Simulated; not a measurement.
Program: an electronic-structure code.

The input (input.yaml):

```yaml
crystal:
  lattice:
    - [7.398, 0.0, 0.0]
    - [-3.699, 6.406856, 0.0]
    - [0.0, 0.0, 13.0]
  atoms:
    - { symbol: C, position: [-0.01136383, -0.025756, 0.06825757] }
    - { symbol: C, position: [0.21177334, 0.08689432, 0.066758] }
    - { symbol: C, position: [-0.01325121, 0.30701855, 0.07254978] }
    - { symbol: C, position: [0.21173043, 0.41937841, 0.10431765] }
    - { symbol: C, position: [-0.01148784, 0.64164351, 0.06752632] }
    - { symbol: C, position: [0.21168128, 0.75211086, 0.06600441] }
    - { symbol: C, position: [0.32250949, -0.02507359, 0.06197073] }
    - { symbol: C, position: [0.54457526, 0.08587662, 0.06103555] }
    - { symbol: C, position: [0.32377797, 0.30670488, 0.07275154] }
    - { symbol: C, position: [0.54370423, 0.41867394, 0.06597755] }
    - { symbol: C, position: [0.32372067, 0.64380144, 0.07256976] }
    - { symbol: C, position: [0.54400733, 0.75225088, 0.06610267] }
    - { symbol: C, position: [0.65578617, -0.02511818, 0.06162104] }
    - { symbol: C, position: [0.87838381, 0.0868403, 0.06621572] }
    - { symbol: C, position: [0.65559148, 0.30791776, 0.06135099] }
    - { symbol: C, position: [0.87829901, 0.4186561, 0.06543116] }
    - { symbol: C, position: [0.656274, 0.64170942, 0.06782566] }
    - { symbol: C, position: [0.87787821, 0.75266221, 0.06764436] }
    - { symbol: O, position: [0.21421512, 0.41169385, 0.22025785], spin: 1.0 }
    - { symbol: H, position: [0.19416089, 0.52281511, 0.24460139] }
magnetization:
  spin_polarized: true
basis:
  ecutwfc: 420.0
kpoints:
  mp_grid: { grid: [2, 2, 1] }
hamiltonian:
  xc: pbe
  dispersion: d3bj
scf:
  occupations: { method: fermi_dirac, width: 0.02 }
  lower_state_search: "off"
  max_iter: 83
md:
  timestep: 0.5
  n_steps: 25
  ensemble: nvt_langevin
  temperature: 1400.0
  initial_velocities: maxwell_boltzmann
  seed: 319421
  friction: 0.05
  dt: 0.5
```

Launched with:

```bash
$ dft run input.yaml --threads 2 --pin off --max-ram 5120MiB --backend cpu --events-out ev --progress --plain --runs-dir out
```

Task: Does this input run?

Result: The input was rejected before any iteration.

```
Error: YAML parse error: error: line 48 column 3: unknown field `dt`, expected one of timestep, n_steps, ensemble, temperature, temperature_schedule, friction, pressure, stress_2d, fix_cell, beads, quantum_up_to, nose_hoover, initial_velocities, initial_site_velocities, seed, constraints, density_extrapolation, masses
  --> <input>:48:3
   |
46 |   seed: 319421
47 |   friction: 0.05
48 |   dt: 0.5
   |   ^ unknown field `dt`, expected one of timestep, n_steps, ensemble, temperature, temperature_schedule, friction, pressure, stress_2d, fix_cell, beads, quantum_up_to, nose_hoover, initial_velocities, initial_site_velocities, seed, constraints, density_extrapolation, masses
49 | checkpoint: { write: ck, compress: false, write_wavefunctions: fals…
```

The PBE-D3(BJ) dynamics run behind this (20 atoms in its input) lasted 0.02 s of wall time on 2 threads of Arm Neoverse V2. The host was shared with other jobs. The program was a development build.
